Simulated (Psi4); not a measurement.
H4ClGaO, singlet, geometry from GFN2-xTB (such geometries of metal compounds can be far from the true shape).

Input for Psi4:
```
memory 2 GB

molecule mol {
0 1
  Ga    0.621070   -0.170897    0.011279
  H     1.220484   -0.808711    1.291820
  H     1.597334    0.397033   -1.051592
  Cl   -1.295423   -0.735592   -0.584850
  O     0.037858    1.728544    0.893367
  H    -0.898835    1.961639    0.881873
  H     0.547185    2.424544    1.323759
}

set basis cc-pv(d+d)z
set reference rks

energy('pbe0')
print_variables()
```

Problem. Estimate the dipole moment that PBE0/cc-pV(D+d)Z in Psi4 1.11 returns for this input.

Solution. 4.91 D

Problem. What is the computed nuclear repulsion energy (PBE0/cc-pV(D+d)Z)?

Solution. 273.3195 Eh

Problem. What is the computed number of basis functions (PBE0/cc-pV(D+d)Z)?

Solution. 84

Problem. Estimate the total energy that PBE0/cc-pV(D+d)Z returns for this input.

Solution. -2462.1034 Eh

Problem. Roughly what does it cost on one core?

Solution. very roughly 5 core-seconds.
